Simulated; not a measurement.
Compare A (`C[S][ZnH]`) with its isomer B (`S[CH2][ZnH]`).

Isolated molecules relaxed with PBE0-D4/def2-TZVP; ΔE leaves out vibrations. CCSD(T)/CBS adds triple-zeta CCSD(T) − MP2 to the extrapolated MP2 energy (def2 sets, frozen cores). DFT in def2-TZVPP. B3LYP here is the variant with VWN-RPA as its local correlation; programs differ in this. Scalar relativity is left out up to krypton. One conformer a species, not always the lowest.

Q: Which is lower in electronic energy at CCSD(T)/CBS, and by how much? (Estimate.)

A: The calculation gave: A, by 104.9 kJ/mol.

Q: Give E(B) − E(A) in kJ/mol with BLYP-D4, B3LYP, CCSD(T)/def2-SVP, B2PLYP, B3LYP-D4, PBE0-D4, HF/def2-TZVPP. (Estimate.)

A: the program gave: BLYP-D4 101.5, B3LYP 105.9, CCSD(T)/def2-SVP 99.8, B2PLYP 104.9, B3LYP-D4 105.1, PBE0-D4 105.6, HF/def2-TZVPP 120.7. None reverses the order clearly.

Q: Does the order hold for the free energy at 298.15 K (harmonic terms from PBE0-D4)? (Best estimate.)

A: the program gave: Yes: G(B) − G(A) = +97.5 kJ/mol, for one conformer each.

Largest T1 diagnostic: 0.014.

From BLYP to BHLYP (50 % exact exchange), in def2-TZVPP and without D4, E(B) − E(A) moves by +8.5 kJ/mol. In def2-TZVPP, CCSD(T) changes the Hartree–Fock value by −20.3 kJ/mol (the triples alone add −1.8 kJ/mol) and MP2 by −19.8 kJ/mol.

Wall-clock times of runs on species here (7 atoms): BLYP-D4/def2-TZVPP single point (2 runs), 1 to 2.5 s each; PBE0-D4/def2-TZVP vibrational analysis (2 runs), 43 s to 1.9 min each. They ran on 2 to 4 threads of Arm Neoverse V1 or Arm Neoverse V2. The hosts were shared, so the times are rough. The program was a development build.
